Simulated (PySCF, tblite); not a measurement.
Isomers of C7H12S, one GFN2-xTB conformer each. Single-point energies are computed at PBE0/pcSseg-1 (PySCF, gas phase, no added dispersion term), electronic only.

Question: Rank them by PBE0/pcSseg-1 energy, lowest first (kJ/mol).
A. `[CH3:1][C:2](=[S:3])[C:4]([CH3:5])=[C:6]([CH3:7])[CH3:8]` with C1–C2–C4–C5 19°
B. `[CH3:1][CH2:2][C@H:3]1[CH2:4][CH2:5][CH2:6][C:7]1=[S:8]` with C1–C2–C3–C4 67°, C2–C3–C4–C5 153°, C3–C4–C5–C6 -37°, C4–C5–C6–C7 31°, C5–C6–C7–S8 167°

Answer: B (0.0), A (81.0).

As drawn, the higher has a C=C bond outside aromatic rings, which the lower lacks. GFN2-xTB itself gives, in the same order: 0.0, 86.1. Both levels put the same isomer lowest.

Which frontier levels, dipoles and rotational constants go with these structures?

```tsv
SMILES	HOMO (eV, PBE0/pcSseg-1)	LUMO (eV)	dipole (D)	A, B, C (MHz)
CC[C@H]1CCCC1=S	-6.17	-1.87	2.91	2024, 1511, 912.2
CC(=S)C(C)=C(C)C	-5.80	-2.06	3.49	2317, 1395, 910.9
```

What happens when harmonic zero-point energies from GFN2-xTB frequencies are added?

| SMILES | ZPE (kJ/mol) | electronic (kJ/mol) | with ZPE (kJ/mol) |
| --- | --- | --- | --- |
| CC[C@H]1CCCC1=S | 454.9 | 0.0 | 0.0 |
| CC(=S)C(C)=C(C)C | 443.8 | 81.0 | 69.9 |

The zero-point energies span 11.1 kJ/mol. The order is unchanged.

Wall time of the runs with 20 atoms in the input: PBE0/pcSseg-1 NMR shielding in PySCF (2 runs), 31 to 37 s each. They ran on one thread of Arm Neoverse V1 or Arm Neoverse V2. Each time covers all that its run computed. The hosts were shared with other jobs, which can slow a run.
